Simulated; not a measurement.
`CC[NH][GeH3]` + CH₃SH → `C[S][GeH3]` + `CCN`  (ligand exchange at a Ge–N bond)

Gas-phase electronic energies from the program, PBE0-D4/def2-TZVP geometries. CCSD(T)/CBS is the MP2 limit (def2-TZVPP, def2-QZVPP) plus CCSD(T) − MP2 in def2-TZVPP, frozen cores. This one scheme is used for every species. DFT in def2-TZVPP. For Ge outer-core shells are correlated without core-valence functions, which leaves a few kJ/mol of doubt a bond. Scalar relativity is left out up to krypton. One conformer a species, not always the lowest.

| species | PBE-D4 energy (Eh) |
| --- | --- |
| `CC[NH][GeH3]` | -2212.93028 |
| CH₃SH | -438.49793 |
| `C[S][GeH3]` | -2516.40195 |
| `CCN` | -135.04570 |

(1) Work out ΔE.

Largest T1 diagnostic among the species: 0.011.

## Answers

(1) ΔE = (-2516.40195) + (-135.04570) − (-2212.93028) − (-438.49793) = -0.01944 Eh = -51.0 kJ/mol. CCSD(T)/CBS gives -43.3 kJ/mol.

At CCSD(T), def2-SVP lies +7.9 kJ/mol from the extrapolated value and def2-TZVPP +2.8 kJ/mol. Leaving LDA and LC-ωPBE aside and taking each functional with its dispersion term where it has one, the values, not all of them listed here, spread over 9.7 kJ/mol, from PBE-D4 to CAM-B3LYP-D4. LDA lies +4.6 kJ/mol from PBE without D4.

Wall-clock times of runs on species here: PBE0-D4/def2-TZVP vibrational analysis (4 runs), 7.5 to 75 s each. They ran on 2 to 4 threads of AMD EPYC 7R13 or Intel Xeon 6975P-C (where recorded), plus one NVIDIA H100 GPU for one of the runs. Some shared hosts and GPUs; development build.
